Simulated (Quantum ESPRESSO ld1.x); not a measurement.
Po41+, configuration [Kr] 4d7 (the NIST ground configuration). Method: Dirac Kohn-Sham, BLYP, spin-unpolarised, spherical densities, point nucleus; open shells are shared between the two j in proportion to 2j + 1; computed with ld1.x of Quantum ESPRESSO 7.5.

Unscreened Slater integrals over Kohn-Sham orbitals (hartree). Large and small components are both included. Empty in this configuration: 5p1/2, 5p3/2, 5s1/2.

integral           value
F0(5p3/2,5p3/2)   1.3842
F2(5p3/2,5p3/2)  0.73082
F0(5p3/2,5p1/2)   1.4215
G2(5p3/2,5p1/2)  0.72480
F0(5p3/2,5s1/2)   1.4264
G1(5p3/2,5s1/2)  0.94201
F0(5p3/2,4d5/2)   1.6664
F2(5p3/2,4d5/2)  0.59858
G1(5p3/2,4d5/2)  0.16575
G3(5p3/2,4d5/2)  0.17113
F0(5p3/2,4d3/2)   1.6737
F2(5p3/2,4d3/2)  0.59126
G1(5p3/2,4d3/2)  0.16477
G3(5p3/2,4d3/2)  0.16855
F0(5p1/2,5p1/2)   1.4642
F0(5p1/2,5s1/2)   1.4696
G1(5p1/2,5s1/2)  0.99970
F0(5p1/2,4d5/2)   1.7408
G3(5p1/2,4d5/2)  0.19418
F0(5p1/2,4d3/2)   1.7489
G1(5p1/2,4d3/2)  0.18435
F0(5s1/2,5s1/2)   1.4754
F0(5s1/2,4d5/2)   1.7484
G2(5s1/2,4d5/2)  0.20168
F0(5s1/2,4d3/2)   1.7564
G2(5s1/2,4d3/2)  0.19582
F0(4d5/2,4d5/2)   2.4831
F2(4d5/2,4d5/2)   1.2635
F4(4d5/2,4d5/2)  0.86049
F0(4d5/2,4d3/2)   2.5076
F2(4d5/2,4d3/2)   1.2731
G2(4d5/2,4d3/2)   1.2648
G4(4d5/2,4d3/2)  0.86172
F0(4d3/2,4d3/2)   2.5332
F2(4d3/2,4d3/2)   1.2848

The run behind this took 1.2 s of wall time on one thread (processor not recorded).
